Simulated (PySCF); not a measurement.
Computed XPS line lists of a few unrelated compounds.

Theory: delta-SCF UKS SCAN, pcX-2 on the ionised atom, pcseg-1 elsewhere, spin-free X2C in PySCF. Geometries: PBE0-D3(BJ)/def2-SVP; isolated species, one conformer each.

Line lists (1s up to Mg, 2p3/2 beyond, nothing for Se; areas count atoms within a level, one atom standing for each set equivalent by bonding):
1. C 1s: 289.77 (area 2), 289.89 (area 2), 290.60 (area 1), 290.71 (area 1), 290.87 (area 1) eV
2. C 1s: 295.22 (area 1), 295.59 (area 1), 297.99 (area 1) eV; N 1s: 414.77 eV
3. C 1s: 286.66 (area 1), 287.40 (area 1) eV; O 1s: 533.30 eV

Structures:
A. `COC[Se-]`
B. `C=CC[NH3+]`
C. `C=C=C1C=CC=C1`

Problem. Which list belongs to which compound?

Solution. 
- 1 = C: no other candidate has this set of levels. C 1s: 289.77 alkene CH carbon (×2), 289.89 alkene CH carbon (×2), 290.60 central carbon of cumulated double bonds, 290.71 outer carbon of cumulated double bonds, 290.87 outer carbon of cumulated double bonds.
- 2 = B: no other candidate has this set of levels. C 1s: 295.22 terminal =CH2 carbon, 295.59 alkene CH carbon, 297.99 sp3 carbon bound to nitrogen; N 1s: 414.77 ammonium nitrogen.
- 3 = A: no other candidate has this set of levels. C 1s: 286.66 sp3 carbon bound to oxygen, 287.40 methoxy carbon; O 1s: 533.30 ether oxygen.

1 of these hole states is spin-contaminated (⟨S²⟩ 0.95, against 0.75; counted from 0.85) and less certain.

Cost: 3 timed runs behind this (inputs of 9 to 13 atoms) took 17 to 47 s of wall time each, on one thread of Arm Neoverse V2 (where recorded). Some hosts were shared with other jobs, which can slow a run.
